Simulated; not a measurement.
Correlation energies from several functionals, in hartree. Species: Ac+ [Rn] 7s2; Zn+ [Ar] 3d10 4s1; Fr [Rn] 7s1. Calculated with a radial shooting solver on a logarithmic mesh with Libxc functionals: non-relativistic Kohn-Sham, PBE, spin-polarised, spherical densities, point nucleus. Every spin shell is full or empty, so the densities are truly spherical. Functionals are evaluated on that one density, not self-consistently.

[
 {"functional": "PW92", "Ac+": "-9.2524", "Zn+": "-2.6072", "Fr": "-9.0781"},
 {"functional": "Chachiyo", "Ac+": "-9.1552", "Zn+": "-2.5672", "Fr": "-8.9815"},
 {"functional": "PBE", "Ac+": "-5.4632", "Zn+": "-1.3756", "Fr": "-5.3686"},
 {"functional": "PBEsol", "Ac+": "-6.1120", "Zn+": "-1.5761", "Fr": "-6.0040"},
 {"functional": "LYP", "Ac+": "-4.7853", "Zn+": "-1.3971", "Fr": "-4.7038"},
 {"functional": "P86", "Ac+": "-6.1499", "Zn+": "-1.5603", "Fr": "-6.0369"},
 {"functional": "PW91", "Ac+": "-5.8601", "Zn+": "-1.4945", "Fr": "-5.7561"},
 {"functional": "AM05", "Ac+": "-8.7299", "Zn+": "-2.4022", "Fr": "-8.5643"},
 {"functional": "TPSS", "Ac+": "-5.4614", "Zn+": "-1.3778", "Fr": "-5.3647"},
 {"functional": "revTPSS", "Ac+": "-5.5085", "Zn+": "-1.3991", "Fr": "-5.4103"},
 {"functional": "r2SCAN", "Ac+": "-5.5308", "Zn+": "-1.3992", "Fr": "-5.4187"}
]

Run times: 3 timed runs behind this took 0.16 to 0.27 s of wall time each, on one thread (processor not recorded).
